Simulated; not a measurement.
A nucleus of charge 97.9 with 96 electrons, configuration [Rn] 5f9 7s1. Calculated with a radial shooting solver on a logarithmic mesh with Libxc functionals: Dirac Kohn-Sham, BLYP, spin-unpolarised, spherical densities, finite nucleus; open shells fill j = l - 1/2 first; Fermi nuclear charge, rms radius 5.82 fm (estimated from 0.836 A^(1/3) + 0.57 fm).

Normalised radial functions P(r) = r R(r) (large component), r in bohr:

```
   r/bohr * 5f7/2 (the largest magnitude, 0.906, reaches the edge; | marks zero)
0.0009658                             *
 0.001536                             *
 0.002463                             *
 0.003948                             *
 0.006329                             *
  0.01015                             *
  0.01627                             *
  0.02608                             *
  0.04181                             |*
  0.06703                             |  *
   0.1075                             |       *
   0.1709                             |             *
    0.274                             |            *
   0.4393                       *     |
   0.7043  *                          |
    1.129  *                          |
     1.81               *             |
    2.902                        *    |
    4.653                            *|
    7.459                             *
```

5f7/2: eigenvalue -21.201 eV, 1 radial node at r = 0.389 bohr, <r> = 1.17 bohr, 90 % of the charge inside 1.87 bohr.

Time and hardware: the calculation behind this needed 0.2 s on one thread (processor not recorded).
